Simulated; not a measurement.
A short molecular-dynamics run on `O/C=[C](\S)[InH2]`.

```yaml
crystal:
  periodic: [false, false, false]
  atoms:
    - {symbol: O, position_ang: [-0.155183, -1.182048, 2.050842]}
    - {symbol: C, position_ang: [-0.300345, -0.169504, 1.200030]}
    - {symbol: C, position_ang: [0.181455, -0.101040, -0.058492]}
    - {symbol: S, position_ang: [1.194985, -1.477267, -0.566871]}
    - {symbol: In, position_ang: [-0.139239, 1.645692, -1.222860]}
    - {symbol: H, position_ang: [0.366450, -1.861492, 1.579955]}
    - {symbol: H, position_ang: [-0.876297, 0.643086, 1.635487]}
    - {symbol: H, position_ang: [0.296198, -2.122892, -1.332128]}
    - {symbol: H, position_ang: [-1.069525, 2.890676, -0.472295]}
    - {symbol: H, position_ang: [0.501481, 1.734789, -2.813668]}
basis:
  gaussian: {orbitals: def2-SVP}
hamiltonian: {xc: {name: revPBE}, dispersion: d4}
md: {timestep: 1 fs, n_steps: 30, ensemble: nvt_langevin, temperature: 1500, initial_velocities: maxwell_boltzmann, friction: 0.01, seed: 826}
```

```sh
$ dft run in.yaml --threads 4 --pin off --events-out ev --progress --plain --max-ram 10444MiB
```

| step | time (fs) | potential energy (eV) | kinetic (eV) | T (K) | conserved (eV) |
| --- | --- | --- | --- | --- | --- |
| 0 | 0.0 | -20202.5005 | 1.7450 | 1350 | – |
| 1 | 1.0 | -20202.5013 | 1.6776 | 1298 | – |
| 2 | 2.0 | -20202.3576 | 1.6589 | 1283 | – |
| 3 | 3.0 | -20202.1803 | 1.5483 | 1198 | – |
| 4 | 4.0 | -20202.0488 | 1.3531 | 1047 | – |
| 5 | 5.0 | -20201.9955 | 1.3367 | 1034 | – |
| 6 | 6.0 | -20201.9851 | 1.2806 | 991 | – |
| 7 | 7.0 | -20201.9621 | 1.1820 | 914 | – |
| 8 | 8.0 | -20201.8816 | 1.1561 | 894 | – |
| 9 | 9.0 | -20201.7509 | 1.0988 | 850 | – |
| 10 | 10.0 | -20201.6657 | 0.9484 | 734 | – |
| 11 | 11.0 | -20201.6913 | 0.9789 | 757 | – |
| 12 | 12.0 | -20201.7453 | 1.0712 | 829 | – |
| 13 | 13.0 | -20201.7321 | 1.2047 | 932 | – |
| 14 | 14.0 | -20201.6282 | 1.1664 | 902 | – |
| 15 | 15.0 | -20201.4697 | 0.9772 | 756 | – |
| 16 | 16.0 | -20201.3481 | 0.8990 | 695 | – |
| 17 | 17.0 | -20201.3107 | 0.7902 | 611 | – |
| 18 | 18.0 | -20201.3517 | 0.8597 | 665 | – |
| 19 | 19.0 | -20201.4498 | 0.8592 | 665 | – |
| 20 | 20.0 | -20201.5571 | 0.9829 | 760 | – |
| 21 | 21.0 | -20201.5888 | 0.9266 | 717 | – |
| 22 | 22.0 | -20201.5530 | 0.8636 | 668 | – |
| 23 | 23.0 | -20201.5114 | 0.8472 | 655 | – |
| 24 | 24.0 | -20201.5411 | 0.8304 | 642 | – |
| 25 | 25.0 | -20201.6200 | 0.9381 | 726 | – |
| 26 | 26.0 | -20201.6732 | 0.9948 | 770 | – |
| 27 | 27.0 | -20201.6993 | 1.1228 | 869 | – |
| 28 | 28.0 | -20201.7133 | 1.2037 | 931 | – |
| 29 | 29.0 | -20201.7282 | 1.3208 | 1022 | – |
| 30 | 30.0 | -20201.7695 | 1.3257 | 1026 | – |

Velocities are drawn at the set temperature; a run this short doesn't reach equilibrium.

Frames (Å, forces in eV/Å):

```xyz
10
time=0.0 fs
O    -0.155   -1.182    2.051   -0.364    0.016    0.851
C    -0.300   -0.170    1.200   -0.196   -0.127    0.665
C     0.181   -0.101   -0.058    0.185    0.198   -0.878
S     1.195   -1.477   -0.567    0.747   -0.212    0.113
In   -0.139    1.646   -1.223   -0.001    0.143   -0.125
H     0.366   -1.861    1.580    0.395   -0.470   -0.409
H    -0.876    0.643    1.635   -0.338    0.474    0.253
H     0.296   -2.123   -1.332   -0.375   -0.266   -0.309
H    -1.070    2.891   -0.472   -0.166    0.226    0.127
H     0.501    1.735   -2.814    0.113    0.019   -0.288
10
time=1.0 fs
O    -0.161   -1.183    2.052    0.352   -0.493    0.061
C    -0.313   -0.162    1.204   -0.433   -0.136    0.757
C     0.156   -0.094   -0.060    0.610   -0.234   -0.878
S     1.202   -1.482   -0.569   -0.534   -0.471   -0.495
In   -0.136    1.646   -1.222   -0.220    0.502   -0.284
H     0.417   -1.854    1.559   -0.421    0.483    0.210
H    -0.918    0.667    1.601   -0.073    0.008    0.297
H     0.247   -2.170   -1.338    0.580    0.368    0.467
H    -1.087    2.931   -0.470    0.102   -0.086   -0.070
H     0.488    1.675   -2.843    0.036    0.060   -0.065
10
time=2.0 fs
O    -0.167   -1.184    2.053    0.835   -0.637   -0.465
C    -0.328   -0.155    1.209   -0.560   -0.180    0.670
C     0.130   -0.087   -0.062    0.949   -0.640   -0.741
S     1.209   -1.486   -0.571   -1.424   -0.536   -0.760
In   -0.132    1.646   -1.220   -0.402    0.801   -0.478
H     0.462   -1.844    1.543   -1.011    1.023    0.579
H    -0.959    0.688    1.570    0.146   -0.371    0.381
H     0.207   -2.211   -1.338    1.175    0.760    0.892
H    -1.105    2.966   -0.466    0.319   -0.335   -0.224
H     0.474    1.613   -2.870   -0.027    0.116    0.146
10
time=3.0 fs
O    -0.172   -1.186    2.054    1.018   -0.454   -0.723
C    -0.344   -0.148    1.215   -0.528   -0.296    0.299
C     0.105   -0.080   -0.065    1.169   -1.001   -0.421
S     1.215   -1.490   -0.576   -1.970   -0.473   -0.802
In   -0.127    1.647   -1.218   -0.549    1.037   -0.711
H     0.494   -1.824    1.529   -1.293    1.163    0.726
H    -0.996    0.704    1.536    0.264   -0.600    0.547
H     0.181   -2.243   -1.329    1.478    0.965    1.068
H    -1.123    2.996   -0.459    0.498   -0.531   -0.349
H     0.459    1.549   -2.898   -0.086    0.188    0.365
10
time=4.0 fs
O    -0.177   -1.189    2.052    0.992   -0.135   -0.753
C    -0.360   -0.142    1.223   -0.494   -0.375   -0.178
C     0.081   -0.075   -0.068    1.299   -1.270   -0.066
S     1.219   -1.494   -0.580   -2.208   -0.333   -0.700
In   -0.122    1.649   -1.216   -0.653    1.171   -0.960
H     0.513   -1.793    1.520   -1.318    1.008    0.733
H    -1.036    0.710    1.507    0.352   -0.725    0.703
H     0.174   -2.268   -1.306    1.542    1.036    1.070
H    -1.139    3.016   -0.454    0.622   -0.647   -0.429
H     0.441    1.485   -2.927   -0.133    0.269    0.581
10
time=5.0 fs
O    -0.180   -1.191    2.049    0.806    0.249   -0.638
C    -0.374   -0.136    1.231   -0.453   -0.454   -0.634
C     0.060   -0.070   -0.071    1.365   -1.450    0.278
S     1.224   -1.498   -0.585   -2.163   -0.080   -0.458
In   -0.118    1.651   -1.214   -0.735    1.208   -1.189
H     0.523   -1.751    1.512   -1.119    0.637    0.646
H    -1.072    0.707    1.491    0.389   -0.728    0.802
H     0.187   -2.284   -1.267    1.368    0.951    0.905
H    -1.150    3.024   -0.454    0.693   -0.684   -0.468
H     0.417    1.422   -2.953   -0.153    0.353    0.755
10
time=6.0 fs
O    -0.181   -1.192    2.047    0.445    0.685   -0.415
C    -0.388   -0.131    1.236   -0.362   -0.581   -0.976
C     0.041   -0.067   -0.073    1.387   -1.563    0.583
S     1.229   -1.501   -0.590   -1.844    0.339   -0.084
In   -0.112    1.653   -1.213   -0.805    1.191   -1.374
H     0.522   -1.708    1.506   -0.706    0.142    0.455
H    -1.102    0.695    1.491    0.363   -0.631    0.833
H     0.214   -2.286   -1.217    0.939    0.661    0.585
H    -1.155    3.027   -0.456    0.733   -0.681   -0.484
H     0.391    1.360   -2.972   -0.151    0.437    0.877
10
time=7.0 fs
O    -0.182   -1.193    2.044   -0.051    1.115   -0.075
C    -0.403   -0.127    1.240   -0.223   -0.798   -1.138
C     0.021   -0.065   -0.074    1.423   -1.616    0.726
S     1.233   -1.503   -0.594   -1.255    0.945    0.390
In   -0.107    1.656   -1.211   -0.864    1.118   -1.516
H     0.514   -1.671    1.503   -0.135   -0.395    0.155
H    -1.125    0.677    1.503    0.236   -0.406    0.834
H     0.248   -2.282   -1.166    0.254    0.158    0.148
H    -1.158    3.022   -0.463    0.746   -0.636   -0.475
H     0.365    1.301   -2.982   -0.131    0.516    0.951
10
time=8.0 fs
O    -0.184   -1.193    2.040   -0.510    1.432    0.279
C    -0.416   -0.125    1.242   -0.016   -1.140   -1.203
C     0.001   -0.062   -0.074    1.496   -1.661    0.737
S     1.236   -1.506   -0.598   -0.452    1.733    0.926
In   -0.102    1.658   -1.209   -0.897    1.005   -1.656
H     0.506   -1.638    1.498    0.441   -0.883   -0.156
H    -1.144    0.648    1.520   -0.047    0.007    0.861
H     0.283   -2.277   -1.116   -0.640   -0.533   -0.349
H    -1.160    3.009   -0.480    0.727   -0.543   -0.433
H     0.344    1.249   -2.985   -0.103    0.583    0.994
10
time=9.0 fs
O    -0.187   -1.190    2.036   -0.713    1.486    0.538
C    -0.428   -0.122    1.243    0.169   -1.476   -1.247
C    -0.017   -0.060   -0.072    1.573   -1.633    0.647
S     1.240   -1.509   -0.602    0.437    2.616    1.446
In   -0.098    1.661   -1.206   -0.898    0.835   -1.751
H     0.504   -1.607    1.491    0.802   -1.189   -0.320
H    -1.165    0.613    1.539   -0.362    0.459    0.886
H     0.315   -2.276   -1.069   -1.613   -1.327   -0.816
H    -1.157    2.991   -0.503    0.669   -0.406   -0.362
H     0.325    1.203   -2.978   -0.062    0.635    0.980
10
time=10.0 fs
O    -0.190   -1.187    2.031   -0.436    1.206    0.483
C    -0.440   -0.121    1.244    0.198   -1.660   -1.213
C    -0.033   -0.061   -0.072    1.599   -1.517    0.543
S     1.244   -1.512   -0.604    0.977    3.224    1.721
In   -0.093    1.664   -1.204   -0.856    0.611   -1.793
H     0.514   -1.587    1.479    0.667   -1.142   -0.153
H    -1.192    0.579    1.563   -0.481    0.703    0.806
H     0.336   -2.290   -1.026   -2.223   -1.868   -1.029
H    -1.142    2.974   -0.529    0.559   -0.219   -0.259
H     0.305    1.167   -2.958   -0.004    0.662    0.895
10
time=11.0 fs
O    -0.194   -1.185    2.025    0.265    0.724    0.096
C    -0.450   -0.120    1.243   -0.100   -1.604   -0.923
C    -0.047   -0.063   -0.073    1.594   -1.347    0.426
S     1.247   -1.513   -0.606    0.738    3.151    1.614
In   -0.088    1.667   -1.201   -0.764    0.363   -1.796
H     0.535   -1.577    1.462    0.079   -0.815    0.299
H    -1.225    0.552    1.596   -0.229    0.612    0.525
H     0.336   -2.317   -0.990   -2.041   -1.762   -0.859
H    -1.118    2.958   -0.561    0.392    0.027   -0.118
H     0.290    1.145   -2.929    0.067    0.650    0.734
10
time=12.0 fs
O    -0.198   -1.181    2.018    0.963    0.223   -0.237
C    -0.461   -0.120    1.239   -0.597   -1.381   -0.491
C    -0.061   -0.066   -0.075    1.598   -1.131    0.245
S     1.250   -1.512   -0.609   -0.168    2.455    1.282
In   -0.084    1.669   -1.200   -0.648    0.090   -1.714
H     0.557   -1.575    1.445   -0.540   -0.449    0.719
H    -1.264    0.531    1.626    0.246    0.339    0.139
H     0.315   -2.354   -0.961   -1.197   -1.066   -0.463
H    -1.090    2.943   -0.596    0.184    0.322    0.047
H     0.279    1.131   -2.890    0.159    0.597    0.473
10
time=13.0 fs
O    -0.203   -1.177    2.010    1.413   -0.214   -0.344
C    -0.475   -0.122    1.235   -0.976   -1.160   -0.156
C    -0.074   -0.069   -0.078    1.583   -0.912    0.098
S     1.254   -1.509   -0.611   -1.273    1.547    0.960
In   -0.079    1.673   -1.198   -0.503   -0.217   -1.554
H     0.572   -1.581    1.432   -0.956   -0.146    0.955
H    -1.299    0.514    1.653    0.671    0.099   -0.222
H     0.285   -2.399   -0.931   -0.162   -0.180   -0.089
H    -1.059    2.929   -0.630   -0.068    0.677    0.235
H     0.270    1.123   -2.845    0.271    0.505    0.118
10
time=14.0 fs
O    -0.207   -1.173    2.002    1.536   -0.522   -0.195
C    -0.490   -0.126    1.229   -1.204   -0.948    0.104
C    -0.084   -0.075   -0.082    1.538   -0.698    0.008
S     1.259   -1.505   -0.613   -2.289    0.690    0.729
In   -0.075    1.677   -1.197   -0.348   -0.538   -1.305
H     0.576   -1.585    1.433   -1.071    0.008    0.963
H    -1.326    0.501    1.683    0.997   -0.085   -0.573
H     0.248   -2.449   -0.902    0.784    0.653    0.166
H    -1.027    2.920   -0.665   -0.350    1.077    0.437
H     0.262    1.125   -2.798    0.406    0.364   -0.334
10
time=15.0 fs
O    -0.209   -1.168    1.993    1.366   -0.783    0.262
C    -0.505   -0.131    1.223   -1.254   -0.708    0.130
C    -0.091   -0.082   -0.086    1.453   -0.489   -0.007
S     1.264   -1.501   -0.614   -2.985    0.084    0.609
In   -0.071    1.681   -1.195   -0.259   -0.780   -0.947
H     0.570   -1.589    1.446   -0.901    0.018    0.764
H    -1.346    0.487    1.710    1.177   -0.175   -0.854
H     0.217   -2.496   -0.876    1.426    1.235    0.282
H    -1.002    2.916   -0.693   -0.573    1.402    0.598
H     0.253    1.131   -2.755    0.549    0.196   -0.839
10
time=16.0 fs
O    -0.210   -1.164    1.982    1.022   -1.057    0.960
C    -0.522   -0.138    1.218   -1.131   -0.472   -0.110
C    -0.096   -0.090   -0.090    1.338   -0.273   -0.011
S     1.267   -1.495   -0.615   -3.301   -0.226    0.582
In   -0.068    1.685   -1.193   -0.328   -0.805   -0.495
H     0.559   -1.595    1.464   -0.564   -0.045    0.444
H    -1.362    0.469    1.726    1.199   -0.162   -1.006
H     0.204   -2.529   -0.851    1.713    1.523    0.298
H    -0.992    2.924   -0.707   -0.624    1.481    0.653
H     0.245    1.143   -2.721    0.675    0.036   -1.314
10
time=17.0 fs
O    -0.210   -1.161    1.970    0.547   -1.292    1.796
C    -0.538   -0.147    1.214   -0.897   -0.246   -0.556
C    -0.100   -0.099   -0.094    1.206   -0.070    0.001
S     1.268   -1.490   -0.615   -3.360   -0.339    0.601
In   -0.064    1.688   -1.191   -0.546   -0.619   -0.072
H     0.545   -1.601    1.481   -0.074   -0.208    0.047
H    -1.373    0.448    1.734    1.085   -0.055   -1.034
H     0.210   -2.547   -0.824    1.765    1.612    0.258
H    -0.998    2.944   -0.715   -0.483    1.282    0.591
H     0.240    1.158   -2.703    0.757   -0.065   -1.632
10
time=18.0 fs
O    -0.208   -1.158    1.959    0.080   -1.522    2.641
C    -0.553   -0.157    1.211   -0.553   -0.087   -1.192
C    -0.104   -0.108   -0.098    1.050    0.117    0.057
S     1.269   -1.484   -0.615   -3.195   -0.272    0.658
In   -0.061    1.692   -1.190   -0.841   -0.335    0.199
H     0.534   -1.608    1.498    0.427   -0.388   -0.342
H    -1.382    0.420    1.733    0.846    0.154   -0.944
H     0.235   -2.550   -0.794    1.615    1.523    0.183
H    -1.020    2.976   -0.722   -0.208    0.888    0.451
H     0.238    1.171   -2.701    0.778   -0.078   -1.710
10
time=19.0 fs
O    -0.208   -1.156    1.951    0.013   -1.904    3.143
C    -0.567   -0.167    1.210   -0.174   -0.017   -1.812
C    -0.106   -0.116   -0.101    0.870    0.278    0.117
S     1.268   -1.479   -0.615   -2.781    0.027    0.763
In   -0.059    1.696   -1.189   -1.106   -0.081    0.245
H     0.535   -1.622    1.512    0.481   -0.283   -0.470
H    -1.397    0.394    1.726    0.628    0.338   -0.820
H     0.278   -2.539   -0.759    1.231    1.207    0.077
H    -1.046    3.016   -0.727    0.100    0.441    0.292
H     0.244    1.182   -2.715    0.738   -0.007   -1.533
10
time=20.0 fs
O    -0.208   -1.155    1.944    0.229   -2.396    3.393
C    -0.582   -0.176    1.207    0.268    0.035   -2.433
C    -0.106   -0.122   -0.104    0.677    0.397    0.171
S     1.266   -1.473   -0.615   -2.057    0.668    0.889
In   -0.057    1.699   -1.189   -1.264    0.063    0.031
H     0.543   -1.635    1.518    0.232   -0.004   -0.408
H    -1.409    0.375    1.712    0.365    0.506   -0.640
H     0.334   -2.515   -0.723    0.550    0.551   -0.046
H    -1.068    3.060   -0.731    0.361    0.048    0.154
H     0.259    1.193   -2.747    0.639    0.132   -1.111
10
time=21.0 fs
O    -0.208   -1.154    1.938    0.286   -2.694    3.619
C    -0.597   -0.185    1.204    0.719    0.074   -2.991
C    -0.106   -0.129   -0.107    0.498    0.490    0.182
S     1.263   -1.467   -0.616   -1.051    1.660    0.987
In   -0.054    1.703   -1.189   -1.331    0.107   -0.307
H     0.546   -1.643    1.519    0.104    0.170   -0.385
H    -1.417    0.369    1.689    0.105    0.618   -0.414
H     0.394   -2.488   -0.694   -0.399   -0.456   -0.150
H    -1.087    3.101   -0.734    0.557   -0.255    0.050
H     0.282    1.202   -2.788    0.513    0.285   -0.592
10
time=22.0 fs
O    -0.208   -1.156    1.935    0.173   -2.657    3.648
C    -0.610   -0.193    1.199    0.932    0.139   -3.191
C    -0.105   -0.135   -0.110    0.349    0.536    0.181
S     1.260   -1.460   -0.615   -0.029    2.755    1.027
In   -0.051    1.705   -1.189   -1.321    0.094   -0.681
H     0.550   -1.646    1.520    0.034    0.274   -0.370
H    -1.432    0.379    1.661    0.154    0.468   -0.309
H     0.447   -2.467   -0.671   -1.352   -1.569   -0.205
H    -1.099    3.134   -0.739    0.683   -0.462   -0.020
H     0.317    1.207   -2.832    0.378    0.421   -0.079
10
time=23.0 fs
O    -0.209   -1.161    1.935   -0.003   -2.365    3.432
C    -0.620   -0.200    1.193    0.958    0.187   -3.115
C    -0.104   -0.141   -0.114    0.242    0.534    0.220
S     1.258   -1.451   -0.614    0.595    3.453    0.997
In   -0.047    1.708   -1.189   -1.274    0.085   -1.031
H     0.554   -1.645    1.517   -0.037    0.341   -0.327
H    -1.450    0.399    1.629    0.409    0.149   -0.281
H     0.486   -2.460   -0.652   -1.906   -2.296   -0.201
H    -1.107    3.162   -0.744    0.770   -0.614   -0.068
H     0.355    1.212   -2.879    0.246    0.527    0.375
10
time=24.0 fs
O    -0.210   -1.167    1.938   -0.244   -1.899    3.080
C    -0.629   -0.206    1.184    0.879    0.199   -2.828
C    -0.104   -0.147   -0.119    0.190    0.516    0.225
S     1.256   -1.441   -0.613    0.474    3.200    0.912
In   -0.044    1.710   -1.188   -1.208    0.064   -1.325
H     0.559   -1.639    1.515   -0.064    0.344   -0.289
H    -1.468    0.424    1.594    0.733   -0.233   -0.268
H     0.506   -2.477   -0.638   -1.709   -2.081   -0.151
H    -1.112    3.182   -0.754    0.815   -0.701   -0.086
H     0.394    1.221   -2.923    0.132    0.592    0.730
10
time=25.0 fs
O    -0.210   -1.172    1.941   -0.472   -1.390    2.637
C    -0.637   -0.211    1.172    0.863    0.148   -2.459
C    -0.101   -0.152   -0.124    0.158    0.487    0.194
S     1.255   -1.430   -0.612   -0.128    2.201    0.820
In   -0.041    1.712   -1.188   -1.111    0.005   -1.574
H     0.570   -1.628    1.515   -0.127    0.349   -0.242
H    -1.482    0.450    1.553    0.984   -0.585   -0.205
H     0.509   -2.512   -0.629   -1.015   -1.131   -0.099
H    -1.112    3.188   -0.775    0.807   -0.704   -0.064
H     0.433    1.236   -2.962    0.041    0.619    0.991
10
time=26.0 fs
O    -0.209   -1.177    1.945   -0.735   -0.856    2.187
C    -0.644   -0.217    1.158    0.921    0.023   -1.976
C    -0.098   -0.158   -0.129    0.178    0.475    0.050
S     1.253   -1.420   -0.611   -0.720    1.109    0.729
In   -0.039    1.715   -1.187   -0.997   -0.081   -1.758
H     0.584   -1.616    1.523   -0.176    0.343   -0.230
H    -1.488    0.476    1.508    1.116   -0.869   -0.085
H     0.505   -2.553   -0.621   -0.319   -0.104   -0.060
H    -1.103    3.190   -0.803    0.758   -0.656   -0.017
H     0.470    1.256   -2.990   -0.026    0.615    1.161
10
time=27.0 fs
O    -0.208   -1.181    1.950   -1.068   -0.300    1.784
C    -0.651   -0.224    1.140    1.069   -0.226   -1.424
C    -0.098   -0.165   -0.133    0.270    0.492   -0.218
S     1.252   -1.408   -0.609   -1.162    0.174    0.637
In   -0.037    1.717   -1.187   -0.864   -0.195   -1.868
H     0.596   -1.600    1.535   -0.124    0.270   -0.273
H    -1.485    0.495    1.459    1.046   -0.986    0.112
H     0.496   -2.592   -0.617    0.231    0.748   -0.030
H    -1.082    3.190   -0.836    0.672   -0.568    0.046
H     0.508    1.277   -2.999   -0.071    0.591    1.234
10
time=28.0 fs
O    -0.207   -1.185    1.956   -1.299    0.158    1.340
C    -0.658   -0.230    1.123    1.319   -0.588   -0.955
C    -0.096   -0.171   -0.139    0.340    0.517   -0.430
S     1.250   -1.394   -0.607   -1.421   -0.542    0.550
In   -0.036    1.720   -1.188   -0.694   -0.346   -1.934
H     0.608   -1.583    1.546   -0.111    0.218   -0.276
H    -1.481    0.498    1.410    0.813   -0.906    0.350
H     0.484   -2.621   -0.613    0.617    1.354   -0.010
H    -1.053    3.185   -0.871    0.537   -0.413    0.123
H     0.551    1.304   -2.991   -0.102    0.549    1.242
10
time=29.0 fs
O    -0.208   -1.189    1.962   -1.333    0.498    0.808
C    -0.664   -0.237    1.105    1.559   -0.986   -0.507
C    -0.094   -0.174   -0.146    0.390    0.533   -0.576
S     1.248   -1.380   -0.605   -1.474   -1.004    0.467
In   -0.034    1.723   -1.188   -0.493   -0.518   -1.968
H     0.623   -1.568    1.558   -0.252    0.243   -0.208
H    -1.481    0.491    1.362    0.536   -0.738    0.577
H     0.477   -2.636   -0.606    0.825    1.681   -0.002
H    -1.018    3.176   -0.905    0.361   -0.199    0.209
H     0.595    1.338   -2.971   -0.118    0.491    1.200
10
time=30.0 fs
O    -0.211   -1.193    1.969   -1.249    0.768    0.263
C    -0.667   -0.243    1.086    1.814   -1.437   -0.065
C    -0.090   -0.177   -0.154    0.424    0.545   -0.695
S     1.246   -1.366   -0.602   -1.321   -1.216    0.366
In   -0.032    1.726   -1.188   -0.288   -0.688   -1.942
H     0.639   -1.553    1.573   -0.459    0.288   -0.121
H    -1.478    0.477    1.317    0.168   -0.464    0.795
H     0.480   -2.632   -0.604    0.856    1.748    0.013
H    -0.974    3.174   -0.937    0.162    0.040    0.296
H     0.637    1.377   -2.938   -0.108    0.415    1.090
```

It took 42 s on 4 threads of an Intel Xeon Platinum 8259CL on a shared host, with 0.49 GiB of host memory at the peak.
